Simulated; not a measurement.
Species: Po. Configuration: [Xe] 4f14 5d9.5 6s2 6p4 7s0.5 (fractional occupations, a model configuration).

Calculated with a radial shooting solver on a logarithmic mesh with Libxc functionals: Dirac Kohn-Sham, PBE, spin-unpolarised, spherical densities, point nucleus; open shells fill j = l - 1/2 first.

Energy parts (eV):
part                       energy
total                  -605377.62
kinetic                 711602.78
electron-nucleus      -1537575.55
Hartree                 231666.85
exchange-correlation    -11071.69

Orbitals (lengths in bohr, moments of r in powers of bohr; <r^-3> diverges for s and p1/2; r(max) is where P^2 peaks; r(90%) holds 90 % of the orbital's charge):
[
 {"orbital": "1s1/2", "occ.": "2", "eigenvalue (eV)": "-93118.89", "<r^2>": "0.0003352", "r(max)": "0.009468", "<r^-3>": "-", "r(90%)": "0.0285", "small-component weight": "1.03e-01"},
 {"orbital": "2s1/2", "occ.": "2", "eigenvalue (eV)": "-16793.94", "<r^2>": "0.005014", "r(max)": "0.05545", "<r^-3>": "-", "r(90%)": "0.102", "small-component weight": "2.40e-02"},
 {"orbital": "2p1/2", "occ.": "2", "eigenvalue (eV)": "-16139.94", "<r^2>": "0.003516", "r(max)": "0.04041", "<r^-3>": "-", "r(90%)": "0.0887", "small-component weight": "2.40e-02"},
 {"orbital": "2p3/2", "occ.": "4", "eigenvalue (eV)": "-13682.92", "<r^2>": "0.004695", "r(max)": "0.04836", "<r^-3>": "25470", "r(90%)": "0.101", "small-component weight": "2.10e-02"},
 {"orbital": "3s1/2", "occ.": "2", "eigenvalue (eV)": "-4078.630", "<r^2>": "0.03246", "r(max)": "0.1561", "<r^-3>": "-", "r(90%)": "0.248", "small-component weight": "8.09e-03"},
 {"orbital": "3p1/2", "occ.": "2", "eigenvalue (eV)": "-3783.468", "<r^2>": "0.02944", "r(max)": "0.1452", "<r^-3>": "-", "r(90%)": "0.239", "small-component weight": "8.04e-03"},
 {"orbital": "3p3/2", "occ.": "4", "eigenvalue (eV)": "-3231.410", "<r^2>": "0.03573", "r(max)": "0.1612", "<r^-3>": "6076", "r(90%)": "0.263", "small-component weight": "7.15e-03"},
 {"orbital": "3d3/2", "occ.": "4", "eigenvalue (eV)": "-2750.746", "<r^2>": "0.02715", "r(max)": "0.1250", "<r^-3>": "1070", "r(90%)": "0.237", "small-component weight": "7.04e-03"},
 {"orbital": "3d5/2", "occ.": "6", "eigenvalue (eV)": "-2634.212", "<r^2>": "0.02885", "r(max)": "0.1293", "<r^-3>": "863.6", "r(90%)": "0.243", "small-component weight": "6.80e-03"},
 {"orbital": "4s1/2", "occ.": "2", "eigenvalue (eV)": "-951.9146", "<r^2>": "0.1545", "r(max)": "0.3500", "<r^-3>": "-", "r(90%)": "0.530", "small-component weight": "2.82e-03"},
 {"orbital": "4p1/2", "occ.": "2", "eigenvalue (eV)": "-823.0836", "<r^2>": "0.1562", "r(max)": "0.3472", "<r^-3>": "-", "r(90%)": "0.538", "small-component weight": "2.72e-03"},
 {"orbital": "4p3/2", "occ.": "4", "eigenvalue (eV)": "-686.1214", "<r^2>": "0.1866", "r(max)": "0.3793", "<r^-3>": "1516", "r(90%)": "0.587", "small-component weight": "2.38e-03"},
 {"orbital": "4d3/2", "occ.": "4", "eigenvalue (eV)": "-477.3557", "<r^2>": "0.1921", "r(max)": "0.3696", "<r^-3>": "244.0", "r(90%)": "0.607", "small-component weight": "2.17e-03"},
 {"orbital": "4d5/2", "occ.": "6", "eigenvalue (eV)": "-451.8077", "<r^2>": "0.2024", "r(max)": "0.3793", "<r^-3>": "192.3", "r(90%)": "0.623", "small-component weight": "2.09e-03"},
 {"orbital": "4f5/2", "occ.": "6", "eigenvalue (eV)": "-180.3122", "<r^2>": "0.2160", "r(max)": "0.3325", "<r^-3>": "43.53", "r(90%)": "0.672", "small-component weight": "1.73e-03"},
 {"orbital": "4f7/2", "occ.": "8", "eigenvalue (eV)": "-174.3331", "<r^2>": "0.2221", "r(max)": "0.3369", "<r^-3>": "41.15", "r(90%)": "0.681", "small-component weight": "1.70e-03"},
 {"orbital": "5s1/2", "occ.": "2", "eigenvalue (eV)": "-175.5649", "<r^2>": "0.7329", "r(max)": "0.7537", "<r^-3>": "-", "r(90%)": "1.15", "small-component weight": "7.92e-04"},
 {"orbital": "5p1/2", "occ.": "2", "eigenvalue (eV)": "-130.1853", "<r^2>": "0.8286", "r(max)": "0.7865", "<r^-3>": "-", "r(90%)": "1.23", "small-component weight": "7.03e-04"},
 {"orbital": "5p3/2", "occ.": "4", "eigenvalue (eV)": "-102.9116", "<r^2>": "1.004", "r(max)": "0.8613", "<r^-3>": "298.4", "r(90%)": "1.36", "small-component weight": "5.94e-04"},
 {"orbital": "5d3/2", "occ.": "4", "eigenvalue (eV)": "-38.8599", "<r^2>": "1.503", "r(max)": "0.9786", "<r^-3>": "34.30", "r(90%)": "1.70", "small-component weight": "4.08e-04"},
 {"orbital": "5d5/2", "occ.": "5.5", "eigenvalue (eV)": "-35.3527", "<r^2>": "1.608", "r(max)": "1.007", "<r^-3>": "26.42", "r(90%)": "1.76", "small-component weight": "3.84e-04"},
 {"orbital": "6s1/2", "occ.": "2", "eigenvalue (eV)": "-19.2276", "<r^2>": "4.586", "r(max)": "1.770", "<r^-3>": "-", "r(90%)": "2.92", "small-component weight": "1.40e-04"},
 {"orbital": "6p1/2", "occ.": "2", "eigenvalue (eV)": "-9.3861", "<r^2>": "6.823", "r(max)": "2.051", "<r^-3>": "-", "r(90%)": "3.63", "small-component weight": "9.29e-05"},
 {"orbital": "6p3/2", "occ.": "2", "eigenvalue (eV)": "-6.6671", "<r^2>": "9.040", "r(max)": "2.321", "<r^-3>": "27.94", "r(90%)": "4.20", "small-component weight": "6.95e-05"},
 {"orbital": "7s1/2", "occ.": "0.5", "eigenvalue (eV)": "-1.4109", "<r^2>": "52.06", "r(max)": "5.551", "<r^-3>": "-", "r(90%)": "10.1", "small-component weight": "1.11e-05"}
]

The highest occupied level is 7s1/2 at -1.411 eV. Summed over all electrons, <r^2> = 95.93 bohr^2, which gives a Langevin (diamagnetic) susceptibility term of -76 x 10^-6 cm^3/mol.

Timing: the run behind this needed 0.22 s of wall time on one thread (processor not recorded).
